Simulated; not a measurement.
Cm II, 95 electrons, occupied as [Rn] 5f7 7s1 7p1 (not the ground configuration). All-electron calculation, Dirac Kohn-Sham, PBE, spin-unpolarised, spherical densities, finite nucleus; open shells fill j = l - 1/2 first; Fermi nuclear charge, rms radius 5.8153 fm. Program: a radial shooting solver on a logarithmic mesh with Libxc functionals.

Spin-orbit splittings of the eigenvalues, e(l+1/2) - e(l-1/2), with zeta = 2 splitting/(2l+1) and mean radii in bohr:

shell,occ.,splitting (eV),zeta (eV),<r> j=l-1/2,<r> j=l+1/2
2p,6,4739,3159,0.04254,0.05333
3p,6,1104,736.1,0.1292,0.1486
3d,10,218.5,87.39,0.1278,0.1334
4p,6,294.0,196.0,0.2961,0.3337
4d,10,53.28,21.31,0.3287,0.3397
4f,14,14.39,4.110,0.3250,0.3303
5p,6,73.14,48.76,0.6354,0.7151
5d,10,10.92,4.367,0.7901,0.8178
5f,7,1.395,0.3987,1.206,1.243
6p,6,11.96,7.974,1.497,1.741
7p,1,1.237,0.8250,4.199,4.788

The run behind this took 0.3 s (wall time) on one thread of Arm Neoverse N1. The host was shared with other jobs, which can slow a run.
